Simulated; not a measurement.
Reactions of AlH7O2Si2 (`O[SiH]([SiH3])[O][AlH2]`).

Isolated molecules relaxed with PBE0-D4/def2-TZVP; ΔE leaves out vibrations. CBS: MP2 limit from def2 TZ/QZ plus the TZ coupled-cluster correction, frozen cores. This one scheme is used for every species. DFT in def2-TZVPP. B3LYP here is the variant with VWN-RPA as its local correlation; programs differ in this. For Ga outer-core shells are correlated without core-valence functions, which leaves a few kJ/mol of doubt a bond. Scalar relativity is left out up to krypton. One conformer a species, not always the lowest.

```csv
reaction,B2PLYP (kcal/mol),B3LYP-D4 (kcal/mol)
`O[SiH]([SiH3])[O][AlH2]` + `CCCCN` → `NCC[CH2][AlH2]` + `CO[SiH](O)[SiH3]`,55.3,53.8
`O[SiH]([SiH3])[O][AlH2]` + H₂ → `O[SiH2][O][AlH2]` + SiH₄,-9.2,-6.7
`O[SiH]([SiH3])[O][AlH2]` → `[SiH3][O][AlH][O][SiH3]`,-37.8,-35.7
`O[SiH]([SiH3])[O][AlH2]` → `[AlH2][O][SiH3]` + `O[SiH]`,45.4,47.0
`O[SiH]([SiH3])[O][AlH2]` + `[SiH3]C#CS` → `[SiH3]C#CS[SiH3]` + `O[SiH2][O][AlH2]`,-17.2,-15.8
`O[SiH]([SiH3])[O][AlH2]` + `NC(=O)S` → `O=C(S)N[SiH3]` + `O[SiH2][O][AlH2]`,-15.6,-13.8
`O[SiH]([SiH3])[O][AlH2]` + `S[SiH2]S` → `O[SiH]([SiH3])S` + `[AlH2][O][SiH2]S`,-0.5,-0.5
`O[SiH]([SiH3])[O][AlH2]` + `[SiH3][SiH2][CH2][GaH2]` → `O[SiH]([SiH3])[GaH2]` + `[AlH2][O]C[SiH2][SiH3]`,56.4,53.8
`O[SiH]([SiH3])[O][AlH2]` + `C=C=N` → `C=C=[N][AlH2]` + `O[SiH](O)[SiH3]`,9.0,9.3
`O[SiH]([SiH3])[O][AlH2]` + `OB[SiH3]` → `[SiH3]BO[SiH3]` + `O[SiH2][O][AlH2]`,-23.0,-21.1
```

(1) Give the CCSD(T)/CBS values in the same order. (Estimate.)

Largest T1 diagnostic: 0.016, for `O[SiH]`.

Results:

(1) The program gave: 55.4, -7.2, -36.1, 48.0, -17.0, -15.5, -0.5, 58.0, 10.0, -21.9 kcal/mol.

Wall times of runs on species here (2 to 16 atoms): PBE0-D4/def2-TZVPP single point (25 runs), 0.05 to 4.9 s each on 2 to 4 threads; CCSD(T)/def2-TZVPP single point (25 runs), 0.1 s to 18 min each on 2 to 4 threads, plus one NVIDIA H100 GPU for one of the runs. They ran on various AMD EPYC, Arm Neoverse and Intel Xeon processors (where recorded). Some hosts and some GPUs were shared with other jobs. The program was a development build.
